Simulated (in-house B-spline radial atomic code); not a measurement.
## The mendelevium ion Md⁶⁺: [Rn] (5f5/2)2 (5f7/2)7 (an excited or competing configuration)

Method: Dirac-Hartree-Fock, average of the jj configuration, Fermi nucleus of rms radius 5.89206 fm. Calculated with an all-electron radial atomic-structure program (B-spline basis).

Screening seen three ways: the hydrogenic charge with the same mean radius, Z_r = [3n² - l(l+1)]/(2<r>), the one with the same energy, Z_e = n√(-2ε), and Slater's rules. Values are occupation-weighted means over j. An effective charge above Z reflects the relativistic contraction of the inner shells.

| shell | electrons | ε (eV) | <r> (bohr) | Z_r | Z_e | Slater |
| --- | --- | --- | --- | --- | --- | --- |
| 1s | 2 | -146760 | 0.01181 | 127.00 | 103.86 | 100.70 |
| 2s | 2 | -28717 | 0.04864 | 123.35 | 91.88 | 96.85 |
| 2p | 6 | -23658 | 0.0465 | 107.53 | 83.40 | 96.85 |
| 3s | 2 | -7621 | 0.1273 | 106.09 | 71.00 | 89.75 |
| 3p | 6 | -6206.9 | 0.1326 | 94.30 | 64.08 | 89.75 |
| 3d | 10 | -4879.7 | 0.1232 | 85.21 | 56.81 | 79.85 |
| 4s | 2 | -2159.5 | 0.2744 | 87.47 | 50.39 | 73.25 |
| 4p | 6 | -1685.8 | 0.2966 | 77.56 | 44.52 | 73.25 |
| 4d | 10 | -1187.9 | 0.3094 | 67.88 | 37.38 | 61.85 |
| 4f | 14 | -726.46 | 0.2994 | 60.12 | 29.23 | 50.45 |
| 5s | 2 | -585.7 | 0.5591 | 67.07 | 32.81 | 43.35 |
| 5p | 6 | -428.38 | 0.6265 | 58.26 | 28.06 | 43.35 |
| 5d | 10 | -252.98 | 0.7248 | 47.60 | 21.56 | 29.85 |
| 6s | 2 | -155.94 | 1.183 | 45.64 | 20.31 | 15.60 |
| 6p | 6 | -110.04 | 1.396 | 37.95 | 17.06 | 15.60 |
| 5f | 9 | -99.908 | 0.9414 | 33.46 | 13.55 | 20.20 |

The least bound orbital is 5f7/2 at -99.63 eV, while the most diffuse is 6p3/2 (<r> = 1.458 bohr against 0.9452 bohr): energy order and size order differ.

For the 1s electron the small component carries 15.9 % of the norm, the zero-frequency Breit interaction raises the level by 713.1 eV, self-energy by 518.4 eV, and vacuum polarisation lowers it by 149.9 eV.

Run time: the calculation behind this took 1.6 s (wall time) on one thread (processor not recorded).
